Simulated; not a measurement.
The neptunium ion Np16+, 77 electrons, occupied as [Kr] 4d10 4f14 5p6 5d9 6p2 (not the ground configuration). Calculated with a radial shooting solver on a logarithmic mesh with Libxc functionals: Dirac Kohn-Sham, LDA (Slater exchange, Perdew-Wang correlation), spin-unpolarised, spherical densities, point nucleus; open shells fill j = l - 1/2 first. Some entries of the table are withheld. Estimate them.

orbital,occ.,eigenvalue (hartree),r(max) (bohr),<r> (bohr)
1s1/2,2,-4379.846,0.007957,0.01342
2s1/2,2,-831.1004,0.04774,0.05557
2p1/2,2,-802.1133,0.03397,(1)
2p3/2,4,-653.6972,0.04304,(2)
3s1/2,2,-219.3919,0.1348,0.1448
3p1/2,2,(3),0.1247,0.1359
3p3/2,4,(4),0.1428,0.1546
3d3/2,4,-151.1785,(5),0.1332
3d5/2,6,-144.2577,(6),0.1386
4s1/2,2,-64.89218,0.2997,0.3140
4p1/2,2,-58.94995,0.2955,0.3120
4p3/2,4,-49.90295,0.3303,0.3486
4d3/2,4,-40.46737,0.3176,0.3443
4d5/2,6,-38.80356,0.3275,0.3552
4f5/2,6,-26.39502,0.2769,0.3417
4f7/2,8,-25.95363,0.2812,0.3469
5s1/2,0,-22.97554,0.6141,(7)
5p1/2,2,-20.58337,0.6292,0.6581
5p3/2,4,-18.20760,0.6960,0.7260
5d3/2,4,-14.59466,0.7377,(8)
5d5/2,5,-14.20132,0.7576,(9)
5f5/2,0,-9.99733,0.8535,0.9300
6p1/2,2,-9.93429,1.230,1.243
5f7/2,0,-9.91571,0.8631,0.9392
6p3/2,0,-9.15682,1.338,1.342
6d3/2,0,-7.69391,1.474,(10)
6d5/2,0,-7.55815,1.504,(11)
7p1/2,0,-5.94097,2.099,2.022
7p3/2,0,-5.57999,2.242,2.148

Answer. 
(1) 2p1/2 <r> (bohr): 0.04494
(2) 2p3/2 <r> (bohr): 0.05532
(3) 3p1/2 eigenvalue (hartree): -206.2302
(4) 3p3/2 eigenvalue (hartree): -171.9220
(5) 3d3/2 r(max) (bohr): 0.1096
(6) 3d5/2 r(max) (bohr): 0.1144
(7) 5s1/2 <r> (bohr): 0.6378
(8) 5d3/2 <r> (bohr): 0.7820
(9) 5d5/2 <r> (bohr): 0.8021
(10) 6d3/2 <r> (bohr): 1.476
(11) 6d5/2 <r> (bohr): 1.502

Cost: the calculation behind this needed 0.24 s (wall time) on one thread (processor not recorded).
